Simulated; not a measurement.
Reactions of `CO[CH2][SbH2]`.

Computed with an electronic-structure code on PBE0-D4/def2-TZVP structures; ΔE is electronic, products minus reactants. CCSD(T)/CBS is the MP2 limit (def2-TZVPP, def2-QZVPP) plus CCSD(T) − MP2 in def2-TZVPP, frozen cores. This one scheme is used for every species. DFT in def2-TZVPP. Elements past krypton have def2 core potentials. For I, Sb outer-core shells are correlated without core-valence functions, which leaves a few kJ/mol of doubt a bond. One conformer a species, not always the lowest.

```json
{"reaction": "`CO[CH2][SbH2]` + `COC=O` → `COCCOC=O` + `[SbH3]`", "CCSD(T)/CBS(def2) (kJ/mol)": "?"}
{"reaction": "`CO[CH2][SbH2]` + `CC` → `CC[CH2][SbH2]` + CH₃OH", "CCSD(T)/CBS(def2) (kJ/mol)": "-47"}
{"reaction": "`CO[CH2][SbH2]` + NH₃ → `COCN` + `[SbH3]`", "CCSD(T)/CBS(def2) (kJ/mol)": "17"}
{"reaction": "`CO[CH2][SbH2]` + `NC=O` → `O=C[NH][SbH2]` + `COC`", "CCSD(T)/CBS(def2) (kJ/mol)": "-30"}
{"reaction": "`CO[CH2][SbH2]` + `CBC` → `CB[CH2][SbH2]` + `COC`", "CCSD(T)/CBS(def2) (kJ/mol)": "-43"}
{"reaction": "`CO[CH2][SbH2]` + HI → `[SbH2][I]` + `COC`", "CCSD(T)/CBS(def2) (kJ/mol)": "?"}
```

Task: Fill in the missing values. (Best estimate.)

Result: the program gave: `CO[CH2][SbH2]` + `COC=O` → `COCCOC=O` + `[SbH3]`: -5.9 kJ/mol; `CO[CH2][SbH2]` + HI → `[SbH2][I]` + `COC`: -122.8 kJ/mol.

Largest T1 diagnostic: 0.017, for `O=C[NH][SbH2]`.

Wall times of runs on species here: CCSD(T)/def2-QZVPP single point (6 runs), 2.6 s to 4.8 min each. They ran on 2 threads of AMD EPYC 7R13 (where recorded), plus one NVIDIA H100 GPU for one of the runs. Some shared hosts and GPUs; development build.
